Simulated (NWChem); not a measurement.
```json
[
 {"": "A", "SMILES": "O=CO[Si@@H](O)Cl", "formula": "CH3ClO3Si", "geometry optimised at": "PBE0/def2-SVP"},
 {"": "B", "SMILES": "[NH]=[Nb]([F])([CH3])[F]", "formula": "CH4F2NNb", "geometry optimised at": "PBE-D3(BJ)/def2-SVP"},
 {"": "C", "SMILES": "O=C(O)[Si@H](O)F", "formula": "CH3FO3Si", "geometry optimised at": "PBE-D3(BJ)/def2-SVP"},
 {"": "D", "SMILES": "[O]=[W](=[O])=[O]", "formula": "WO3", "geometry optimised at": "PBE0/def2-SVP"}
]
```

Task: Rank by dipole moment, lowest first, as NWChem gives it at MN15-L/def2-SVP; def2 core potentials past Kr. Flexible species stand in one conformer each, which need not be the lowest.

Result: B (1.21 D), A (1.70 D), C (2.16 D), D (6.08 D)
